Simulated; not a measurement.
All-electron atom: Md3+ in [Hg] 5f(up 6.5, down 6.5) 7s(up 0.5, down 0.5) 6p(up 2, down 2) (fractional occupations, a model configuration). Method: scalar-relativistic Kohn-Sham, PBE, spin-polarised, spherical densities, finite nucleus; Fermi nuclear charge, rms radius 5.89 fm (estimated from 0.836 A^(1/3) + 0.57 fm); computed with a radial shooting solver on a logarithmic mesh with Libxc functionals.

Normalised radial functions P(r) = r R(r), r in bohr:

| r | 6p | 5f | 7s |
|---|---|---|---|
| 0.0007934 | 0.0023 | 0.0000 | 0.0335 |
| 0.001084 | 0.0037 | 0.0000 | 0.0399 |
| 0.001481 | 0.0061 | 0.0000 | 0.0467 |
| 0.002023 | 0.0098 | 0.0000 | 0.0534 |
| 0.002764 | 0.0158 | 0.0000 | 0.0591 |
| 0.003745 | 0.0249 | 0.0000 | 0.0621 |
| 0.005117 | 0.0392 | 0.0000 | 0.0604 |
| 0.006991 | 0.0602 | 0.0001 | 0.0509 |
| 0.00955 | 0.0892 | 0.0002 | 0.0306 |
| 0.01305 | 0.1254 | 0.0006 | -0.0018 |
| 0.01768 | 0.1615 | 0.0019 | -0.0417 |
| 0.02416 | 0.1835 | 0.0054 | -0.0790 |
| 0.033 | 0.1632 | 0.0148 | -0.0896 |
| 0.04509 | 0.0715 | 0.0381 | -0.0492 |
| 0.06159 | -0.0879 | 0.0900 | 0.0408 |
| 0.08415 | -0.2321 | 0.1897 | 0.1205 |
| 0.114 | -0.2102 | 0.3393 | 0.0932 |
| 0.1558 | 0.0504 | 0.5040 | -0.0626 |
| 0.2128 | 0.3275 | 0.5565 | -0.1742 |
| 0.2908 | 0.2155 | 0.3404 | -0.0357 |
| 0.3972 | -0.2749 | -0.1695 | 0.2128 |
| 0.5427 | -0.4978 | -0.7457 | 0.1633 |
| 0.7355 | -0.0351 | -1.0480 | -0.1927 |
| 1.005 | 0.6847 | -0.9781 | -0.3772 |
| 1.373 | 0.9665 | -0.6865 | -0.0697 |
| 1.875 | 0.7154 | -0.3758 | 0.4574 |
| 2.562 | 0.3166 | -0.1561 | 0.7158 |
| 3.5 | 0.0792 | -0.0450 | 0.5436 |
| 4.744 | 0.0102 | -0.0081 | 0.2283 |
| 6.48 | 0.0005 | -0.0007 | 0.0447 |
| 8.853 | 0.0000 | 0.0000 | 0.0034 |

6p: eigenvalue -56.968 eV, 4 radial nodes at r = 0.0524, 0.149, 0.337, 0.747 bohr, <r> = 1.52 bohr, 90 % of the charge inside 2.18 bohr. 5f: eigenvalue -38.456 eV, 1 radial node at r = 0.363 bohr, <r> = 1.04 bohr, 90 % of the charge inside 1.64 bohr. 7s: eigenvalue -26.619 eV, 6 radial nodes at r = 0.0128, 0.0542, 0.140, 0.303, 0.631, 1.43 bohr, <r> = 2.84 bohr, 90 % of the charge inside 4.01 bohr.

Cost: the run behind this needed 0.46 s on one thread (processor not recorded).
